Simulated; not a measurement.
Reactions of `C[SiH](C)C#N`.

Program: an electronic-structure code. Geometries: PBE0-D4/def2-TZVP. ΔE: electronic, gas phase. CCSD(T)/CBS adds triple-zeta CCSD(T) − MP2 to the extrapolated MP2 energy (def2 sets, frozen cores). This one scheme is used for every species. DFT in def2-TZVPP. Elements past krypton have def2 core potentials. For Br, Ge, Sn outer-core shells are correlated without core-valence functions, which leaves a few kJ/mol of doubt a bond. Scalar relativity is left out up to krypton. Each species was taken in one conformer, which may not be the lowest.

```tsv
reaction	CCSD(T)/CBS(def2) (kJ/mol)
`C[SiH](C)C#N` + `OC(O)O` → `N#COC(O)O` + `C[SiH2]C`	?
`C[SiH](C)C#N` + `Cl[SiH2][NH][GeH3]` → `C[SiH](C)[N]([GeH3])[SiH2]Cl` + `C#N`	-20
`C[SiH](C)C#N` + `O[SiH2][GeH3]` → `CO[SiH2][GeH3]` + `C[SiH2]C#N`	104
`C[SiH](C)C#N` + `C[NH][AlH][SH]` → `C[N](C)[AlH][SH]` + `C[SiH2]C#N`	78
`C[SiH](C)C#N` + `OB(Br)Br` → `COB(Br)Br` + `C[SiH2]C#N`	99
`C[SiH](C)C#N` + pyridine → `N#Cc1ccccn1` + `C[SiH2]C`	66
`C[SiH](C)C#N` + dimethylamine → `CN(C)[SiH](C)C` + `C#N`	2
`C[SiH](C)C#N` + `[OH][Sn][Br]` → `C[O][Sn][Br]` + `C[SiH2]C#N`	?
```

Question: Fill in the missing values. (An estimate is asked.)

Answer: The calculation gave: `C[SiH](C)C#N` + `OC(O)O` → `N#COC(O)O` + `C[SiH2]C`: +144.7 kJ/mol; `C[SiH](C)C#N` + `[OH][Sn][Br]` → `C[O][Sn][Br]` + `C[SiH2]C#N`: +93.9 kJ/mol.

Largest T1 diagnostic: 0.015, for `C[O][Sn][Br]`.

Wall-clock times of runs on species here: PBE0-D4/def2-TZVP vibrational analysis (17 runs), 3.6 s to 5.3 min each. They ran on 2 to 4 threads of various AMD EPYC and Arm Neoverse processors (where recorded), plus one NVIDIA H100 GPU for one of the runs. Some shared hosts and GPUs; development build.
